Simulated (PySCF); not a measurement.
Removing the step error of a finite difference

System: C$_{4}$H$_{11}$BO (SMILES CCB(C)OC), singlet, at a GFN2-xTB geometry, atoms displaced at random by about 0.03 Å a coordinate. Level: HF/STO-3G, gradient (PySCF). Sums are taken with unrounded values, so a last digit can differ.

Central differences of the energy along z of atom 16 gave a gradient component of 0.021844 Eh/bohr at step 0.05 and 0.021723 Eh/bohr at step 0.2 (atomic units).

Q: Extrapolate to zero step.

A: The leading error of a symmetric difference goes as h², so A(h) = A0 + c h². Then c = (0.021723 - (0.021844))/(0.2² - 0.05²) = -0.00323 (atomic units) and A0 = 0.021844 - c × 0.05² = 0.021852 Eh/bohr. The analytic value from the same program and level is 0.021853 Eh/bohr: the smaller step missed it by -0.000008, the extrapolation by 0.000000.
